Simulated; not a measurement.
A set of 12 reactions (atomization), with CCSD(T)/CBS values in kJ/mol:

| reaction | ΔE |
| --- | --- |
| `CB([O])F`• → B• + C• + F• + 3 H• + O• | 2849.9 |
| `BCC(C)=O` → B• + 3 C• + 7 H• + O• | 4797.7 |
| `[SiH2]1[S][SnH2]1` → 4 H• + S• + Si• + Sn• | 1848.7 |
| `F[SiH2]C1C[SiH2]1` → 2 C• + F• + 7 H• + 2 Si• | 4352.5 |
| `BCC[SiH3]` → B• + 2 C• + 9 H• + Si• | 4553.7 |
| `C[B](F)[SbH][Cl]` → B• + C• + Cl• + F• + 4 H• + Sb• | 3115.5 |
| `C=C[SiH](O)I` → 2 C• + 5 H• + I• + O• + Si• | 3790.8 |
| `[S]1[GeH2][S][GeH2]1` → 2 Ge• + 4 H• + 2 S• | 2281.1 |
| `N=C1N[Si]1(N)F` → C• + F• + 4 H• + 3 N• + Si• | 3949.0 |
| `F[CH2][GeH]([F])[SiH3]` → C• + 2 F• + Ge• + 6 H• + Si• | 3576.5 |
| CH₃OH → C• + 4 H• + O• | 2145.8 |
| `C[C@@H]1N[Si@@H]1F` → 2 C• + F• + 6 H• + N• + Si• | 4191.5 |

Computed with an electronic-structure code on PBE0-D4/def2-TZVP structures; ΔE is electronic, products minus reactants. CCSD(T)/CBS adds triple-zeta CCSD(T) − MP2 to the extrapolated MP2 energy (def2 sets, frozen cores). Small cases extrapolate CCSD(T) itself. Functionals use def2-TZVPP. B3LYP here is the variant with VWN-RPA as its local correlation; programs differ in this. No spin–orbit coupling; open shells (•) take unrestricted orbitals. Spin–orbit coupling would lower the free atoms: a little for B, C, Cl, F, O, S, Si; clearly for Ge; strongly for I, Sn. def2 core potentials past Kr. For Ge, I, Sb, Sn outer-core shells are correlated without core-valence functions, so the limit isn't a true one: a few kJ/mol of doubt a bond, and 10 to 20 or more in all where bonds break to atoms. Scalar relativity is left out up to krypton. One conformer a species, not always the lowest.

(1) Give the mean, mean absolute and largest difference (level minus CCSD(T)/CBS, kJ/mol) for: B3LYP-D4, ωB97X-V, ωB97M-V, PBE, PBE0, HF/def2-TZVPP, MP2/def2-TZVPP, SCS-MP2/def2-TZVPP, CCSD/def2-TZVPP, HF/def2-QZVPP, MP2/def2-QZVPP, SCS-MP2/def2-QZVPP, HF/CBS(def2), CCSD/CBS(def2). (An estimate is asked.)

The largest T1 diagnostic in the set is 0.018, for `CB([O])F`• (customary mark 0.045).

CCSD(T)/CBS is a level of theory with its own doubt, and the functionals carry their triple-zeta basis error, so these figures describe this set and don't rank the functionals.

Answers

(1) Computed: 
```
             level    mean  mean absolute  largest
          B3LYP-D4    -5.9           23.6    -54.7
           ωB97X-V    14.6           18.0     32.4
           ωB97M-V     6.4           18.4     33.5
               PBE    37.2           50.8    142.3
              PBE0   -18.7           28.4    -60.2
     HF/def2-TZVPP  -940.4          940.4  -1408.5
    MP2/def2-TZVPP   -42.2           42.3    -86.0
SCS-MP2/def2-TZVPP   -56.6           56.6    -78.6
   CCSD/def2-TZVPP  -145.3          145.3   -243.8
     HF/def2-QZVPP  -934.8          934.8  -1395.0
    MP2/def2-QZVPP    13.4           26.3     64.2
SCS-MP2/def2-QZVPP     5.9           15.3     53.0
      HF/CBS(def2)  -933.9          933.9  -1393.0
    CCSD/CBS(def2)   -52.4           52.4    -89.5
```

Wall-clock times of runs on species here (6 to 13 atoms): PBE0-D4/def2-TZVPP single point (12 runs), 1.2 to 6 s each on 2 to 4 threads; wB97X-V/def2-TZVPP single point (12 runs), 4 to 25 s each on 2 to 4 threads; wB97M-V/def2-TZVPP single point (12 runs), 5 to 23 s each on 2 to 4 threads; MP2/def2-QZVPP single point (11 runs), 3.1 to 41 s each on 2 to 4 threads, plus one NVIDIA H100 GPU for one of the runs; CCSD(T)/def2-QZVPP single point, 87 s on 2 threads; CCSD(T)/def2-TZVPP single point (12 runs), 4.3 s to 4.1 min each on 2 to 4 threads, plus one NVIDIA H100 GPU for one of the runs. They ran on various AMD EPYC, Arm Neoverse and Intel Xeon processors (where recorded). Some hosts and some GPUs were shared with other jobs. The program was a development build.
